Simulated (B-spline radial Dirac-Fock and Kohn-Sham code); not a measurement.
**No⁹⁷⁺: scattering cross sections and density moments**

System: the No⁹⁷⁺ ion, configuration 1s2 2s2 2p1.

Model: relativistic Hartree-Fock (Dirac-Fock) wave functions, averaged over the configuration. Program: a B-spline atomic structure program.

```
Sum of ⟨r⟩                          : 0.1599 bohr
Sum of ⟨r²⟩                         : 0.008027 bohr²
Sum of ⟨1/r⟩                        : 411.06 per bohr
Langevin diamagnetic susceptibility : -0.00636 × 10⁻⁶ cm³/mol
Lamb shielding (α²/3)Σ⟨1/r⟩         : 7296 ppm
```

Coherent scattering is the Thomson cross section weighted by f₀², without anomalous dispersion; incoherent scattering is Klein-Nishina weighted by S. The Lamb formula is the non-relativistic shielding expression. Electron correlation is left out. A dash stands where the photon energy is too low for the impulse approximation behind that column.

```csv
hν (keV),coherent (b),incoherent (b),incoherent per electron (b)
2,16.63,–,–
5,16.60,–,–
17.4793,16.25,–,–
20,16.13,–,–
50,13.93,–,–
100,9.426,–,–
500,1.428,1.108,0.222
1000,0.4618,0.9324,0.186
```

Incoherent scattering overtakes coherent scattering between 500 and 1000 keV.

Values without a named source are computed, but for edge energies of neutral atoms, which are taken from tables.
